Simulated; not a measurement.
All-electron atom: Ti IV in [Ar] 4d1 (not the ground configuration).

All-electron calculation, Dirac Kohn-Sham, exchange-only PBE, spin-unpolarised, spherical densities, finite nucleus; open shells are shared between the two j in proportion to 2j + 1; Fermi nuclear charge, rms radius 3.5921 fm. Program: a radial shooting solver on a logarithmic mesh with Libxc functionals.

Energy parts (hartree):
part                   energy
total              -850.15324
kinetic             859.26190
electron-nucleus  -1994.08896
Hartree             324.54911
exchange            -39.87529

Orbitals (lengths in bohr, moments of r in powers of bohr):
orbital	occ.	eigenvalue (hartree)	<r^4>
1s1/2	2	-180.5311	0.0001092
2s1/2	2	-21.37666	0.02745
2p1/2	2	-18.11211	0.02169
2p3/2	4	-17.90008	0.02238
3s1/2	2	-3.80965	1.908
3p1/2	2	-2.93128	2.558
3p3/2	4	-2.90451	2.624
4d3/2	0.4	-0.58865	321.4
4d5/2	0.6	-0.58821	322.4

The highest occupied level is 4d5/2 at -16.006 eV. The density falls to 0.001 e/bohr^3 at r = 4.35 bohr.

Run on one thread of a shared host, so times are rough (Intel(R) Xeon(R) Platinum 8375C CPU @ 2.90GHz): 0.08 s of CPU time, 0.08 s wall, 17 iterations on 2189 mesh points.
